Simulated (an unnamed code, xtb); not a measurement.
One start, two levels: C3H6Cl (intended: SMILES C[C](C)Cl), torsions set: C1-C2-C3-H8 = 0 deg, H5-C1-C2-C3 = 60 deg.

```xyz
10

C     -0.6389    -1.1522    -0.1081
C     -0.0404     0.1499    -0.4906
C      0.5341     1.1053     0.4889
Cl     0.4925     0.3056    -2.1153
H     -1.4935    -1.0288     0.5731
H     -0.9916    -1.6712    -0.9961
H      0.0945    -1.7772     0.4038
H      0.4520     0.7157     1.5060
H      0.0098     2.0695     0.4755
H      1.5815     1.2833     0.2629
```
Charge 0, spin multiplicity 2.

With GFN2-xTB in xtb the first stationary point (minimum) lies 3.66 kJ/mol below the start; the intended bonds are there; point group Cs.

Task: What does PBE-D3(BJ)/def2-TZVP, unrestricted as run in the unnamed code give from the same start?

Result: The same connectivity: the first stationary point (minimum) lies 7.87 kJ/mol below the start; the intended bonds are there; point group Cs.
Bond lengths (Å): C1–C2 1.485, C1–H5 1.100, C1–H6 1.099, C1–H7 1.110, C2–C3 1.485, C2–Cl4 1.737, C3–H8 1.100, C3–H9 1.099, C3–H10 1.110; angles (°): C2–C1–H5 110.1, C2–C1–H6 111.6, C2–C1–H7 112.1, H5–C1–H6 108.7, H5–C1–H7 107.2, H6–C1–H7 107.0, C1–C2–C3 123.0, C1–C2–Cl4 116.1, C3–C2–Cl4 116.1, C2–C3–H8 110.1, C2–C3–H9 111.6, C2–C3–H10 112.1, H8–C3–H9 108.7, H8–C3–H10 107.2 (the first ones only). GFN2-xTB: This xTB method has no spin polarisation; the multiplicity only sets the occupations.
PBE-D3(BJ): <S²> = 0.75. Bonds are judged by distance (1.2 times the sum of covalent radii, 1.32 for bridging hydrogen, 1.5 where pieces are held stiffly; atoms across a flat four-ring of two O, N, S or halogen bridges, and doubly bridged s-block atoms, are not joined).
